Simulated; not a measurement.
Consider the substitution at a C–B bond: `CBN[SiH3]` + `[NH2][Al]([F])[Br]` → `C[NH][Al]([F])[Br]` + `BN[SiH3]`.

Program: an electronic-structure code. Geometries: PBE0-D4/def2-TZVP. ΔE: electronic, gas phase. CCSD(T)/CBS adds triple-zeta CCSD(T) − MP2 to the extrapolated MP2 energy (def2 sets, frozen cores). DFT in def2-TZVPP. B3LYP here is the variant with VWN-RPA as its local correlation; programs differ in this. HSE06 is defined as in plane-wave codes. For Br outer-core shells are correlated without core-valence functions, which leaves a few kJ/mol of doubt a bond. Scalar relativity is left out up to krypton. One conformer a species, not always the lowest.

**Question.** Is it downhill or uphill in electronic energy at CCSD(T)/CBS, and by how much? (An estimate is asked.)

**Answer.** The program gave: Uphill: ΔE = +21.0 kcal/mol.

**Question.** What do these levels give: BLYP-D4, B3LYP-D4, HSE06-D4, ωB97X-V, PBE, BLYP, B3LYP, BHLYP, CAM-B3LYP, MP2/def2-SVP, CCSD/def2-SVP, MP2/def2-TZVPP? (An estimate is asked.)

**Answer.** Computed: BLYP-D4 19.8, B3LYP-D4 20.2, HSE06-D4 21.1, ωB97X-V 20.1, PBE 20.4, BLYP 19.1, B3LYP 19.6, BHLYP 19.9, CAM-B3LYP 20.0, MP2/def2-SVP 18.7, CCSD/def2-SVP 17.5, MP2/def2-TZVPP 21.1 kcal/mol.

Largest T1 diagnostic among the species: 0.012.

Leaving LDA and LC-ωPBE aside and taking each functional with its dispersion term where it has one, the values, not all of them listed here, spread over 3.0 kcal/mol, from BLYP-D4 to B97M-V. LDA lies +1.2 kcal/mol from PBE without D4. At CCSD(T), def2-SVP lies −3.6 kcal/mol from the extrapolated value and def2-TZVPP −0.7 kcal/mol.

Wall times of runs on species here (6 to 12 atoms): BLYP-D4/def2-TZVPP single point (4 runs), 0.9 to 2.8 s each; LC-wPBE/def2-TZVPP single point (3 runs), 1.1 to 3.4 s each; wB97X-V/def2-TZVPP single point (4 runs), 3.1 to 10 s each; PBE0-D4/def2-TZVP vibrational analysis (4 runs), 32 s to 3 min each. They ran on 2 to 4 threads of Arm Neoverse V2 or virtual AMD Turin (where recorded). Some hosts were shared with other jobs. The program was a development build.
